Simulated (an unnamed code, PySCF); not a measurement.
Reaction (SMILES): C=CCC#N -> C=[C]CC#N + H atom (the C-H bond at the site shown breaks; other sites are not compared here)
Each molecule is optimised on its own at B3LYP-D3(BJ)/def2-TZVP (unnamed code), one conformer each, not searched for the lowest. Frequencies are from the unnamed code or PySCF. Markedly spin-contaminated UHF reference, which strains HF, MP2 and, less, CCSD(T): C=[C]CC#N.

Property: bond dissociation energy (enthalpy at 298 K, with B3LYP-D3(BJ) rigid-rotor harmonic-oscillator terms), in eV. Valence correlation only, unless marked. Open shells are spin-unrestricted. No spin-orbit coupling. Non-relativistic unless marked X2C. 

| level | program | bond dissociation energy (eV) |
|---|---|---|
| HF/def2-TZVPD | PySCF | 3.57 |
| PBE-D4/def2-TZVPD | unnamed code + dftd4 | 4.51 |
| r2SCAN/def2-TZVPD | unnamed code | 4.45 |
| B97M-V/def2-TZVPD | unnamed code | 4.60 |
| B3LYP-D3(BJ)/def2-TZVPD | unnamed code + dftd3 | 4.63 |
| BHLYP-D4/def2-TZVPD | unnamed code + dftd4 | 4.61 |
| BHLYP/def2-TZVPD | unnamed code | 4.60 |
| TPSSh-D4/def2-TZVPD | PySCF + dftd4 | 4.61 |
| r2SCANh/def2-TZVPD | unnamed code | 4.46 |
| HSE06/def2-TZVPD | unnamed code | 4.53 |
| CAM-B3LYP-D4/def2-TZVPD | unnamed code + dftd4 | 4.66 |
| wB97M-V/def2-TZVPD | unnamed code | 4.73 |
| B2GP-PLYP-D3(BJ)/def2-TZVPD | unnamed code + dftd3 | 4.66 |
| MP2/6-31G* | unnamed code | 4.62 |
| MP2/cc-pVDZ | unnamed code | 4.75 |
| RI-MP2/cc-pVTZ | unnamed code | 4.92 |
| SCS-MP2/cc-pVDZ | unnamed code | 4.84 |
| SCS-MP2/cc-pVTZ | unnamed code | 5.04 |
| CCSD(T)/cc-pVTZ | unnamed code | 4.71 |
| X2C-CCSD(T)/cc-pVTZ-DK | unnamed code | 4.71 |
